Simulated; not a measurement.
Results of a calculation; reference values are marked as such.
All-electron atom: Fr XI in [Xe] 4f14 5d9 (the NIST ground configuration).

Level of theory: scalar-relativistic Kohn-Sham, r2SCAN, spin-polarised, spherical densities, finite nucleus; open shells are filled with parallel spins first (spin-orbit coupling, left out, can overturn this in heavy ions); meta-GGA in the generalised Kohn-Sham scheme; Fermi nuclear charge, rms radius 5.6951 fm (a radial shooting solver on a logarithmic mesh with Libxc functionals).

Energy parts (eV):
| part | energy |
|---|---|
| total | -659205.60 |
| kinetic | 758416.47 |
| electron-nucleus | -1644233.17 |
| Hartree | 238137.08 |
| exchange-correlation | -11525.99 |

Orbitals (lengths in bohr, moments of r in powers of bohr):
orbital  occ.  eigenvalue (eV)      <r>
1s up       1        -101574.8  0.01480
1s down     1        -101574.8  0.01480
2s up       1        -18734.89  0.06221
2s down     1        -18734.63  0.06221
2p up       3        -15862.44  0.05719
2p down     3        -15862.23  0.05719
3s up       1        -4743.333   0.1603
3s down     1        -4743.284   0.1603
3p up       3        -3930.547   0.1634
3p down     3        -3930.479   0.1634
3d up       5        -3161.367   0.1484
3d down     5        -3161.202   0.1484
4s up       1        -1263.991   0.3499
4s down     1        -1263.801   0.3500
4p up       3        -996.7452   0.3744
4p down     3        -996.5938   0.3745
4d up       5        -705.3599   0.3907
4d down     5        -705.1714   0.3907
4f up       7        -389.6534   0.3961
4f down     7        -389.4185   0.3960
5s up       1        -365.5172   0.7468
5s down     1        -364.4392   0.7461
5p up       3        -285.5778   0.8352
5p down     3        -284.3150   0.8347
5d up       5        -194.5659   0.9779
5d down     4        -193.2397   0.9784
6s up       0        -146.4122    1.494
6s down     0        -145.6486    1.499
6p up       0        -120.9088    1.699
6p down     0        -120.3965    1.705

The highest occupied level is 5d down at -193.24 eV. The density falls to 0.001 e/bohr^3 at r = 2.30 bohr. The electron density at the nucleus is 4.456e+06 e/bohr^3 (large components only). For comparison, the ionisation energy in NIST's Atomic Spectra Database is 200 eV (theoretical). In exact Kohn-Sham theory the highest level is minus the ionisation energy, but local and semilocal functionals leave it too shallow, through self-interaction and a potential that decays too fast; potentials with the right tail come closer. Spin moment in Bohr magnetons: 1. The spin density at the nucleus is -13.81 e/bohr^3 (1s -0.15, 2s -4.22, 3s 1.07, 4s 7.13, 5s -17.64). Summed over all electrons, <r^2> = 21.76 bohr^2, which gives a Langevin (diamagnetic) susceptibility term of -17.2 x 10^-6 cm^3/mol.

Timing: the calculation behind this needed 0.32 s (wall time) on one thread (processor not recorded).
